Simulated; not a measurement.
The numbers below are computed, except where a source is named.
All-electron atom: neutral fermium in [Xe] 4f14 5d10 5f12 6p6 7s2 6d2 (not the ground configuration). Level of theory: Dirac Kohn-Sham, PBE, spin-unpolarised, spherical densities, finite nucleus; open shells fill j = l - 1/2 first; Fermi nuclear charge, rms radius 5.89 fm (estimated from 0.836 A^(1/3) + 0.57 fm) (a radial shooting solver on a logarithmic mesh with Libxc functionals).

Radial electron density D(r) = 4 pi r^2 rho(r):

```
   r/bohr * D(r) (the largest magnitude, 197, reaches the edge; | marks zero)
 0.002885 |                             *
 0.003386 |                                 *
 0.003973 |                                     *
 0.004662 |                                        *
 0.005471 |                                          *
  0.00637 |                                            *
 0.007475 |                                             *
 0.008772 |                                            *
  0.01029 |                                          *
  0.01208 |                                         *
  0.01418 |                                       *
  0.01664 |                                      *
  0.01952 |                                        *
  0.02291 |                                           *
  0.02688 |                                                *
  0.03155 |                                                    *
  0.03673 |                                                      *
   0.0431 |                                                     *
  0.05058 |                                                *
  0.05936 |                                             *
  0.06965 |                                            *
  0.08174 |                                                *
  0.09592 |                                                     *
   0.1126 |                                                     *
   0.1321 |                                               *
    0.155 |                                      *
   0.1805 |                                  *
   0.2118 |                                     *
   0.2485 |                                        *
   0.2916 |                                     *
   0.3422 |                            *
   0.4016 |                   *
   0.4713 |              *
   0.5531 |             *
   0.6491 |             *
   0.7617 |           *
   0.8939 |        *
    1.041 |     *
    1.221 |    *
    1.433 |  *
    1.682 | *
    1.973 |*
    2.316 |*
    2.718 |*
    3.189 *
    3.743 *
    4.392 *
    5.113 *
        6 *
    7.041 *
    8.263 *
    9.697 *
    11.38 *
```

D(r) has 5 maxima, at r = 0.00747, 0.0370, 0.105, 0.255, 0.567 bohr, and minima at 0.0160, 0.0653, 0.183, 0.536 bohr, inside which lie 2.12, 10.78, 30.26, 64.16 electrons.

Run time: the run behind this took 0.22 s of wall time on one thread (processor not recorded).
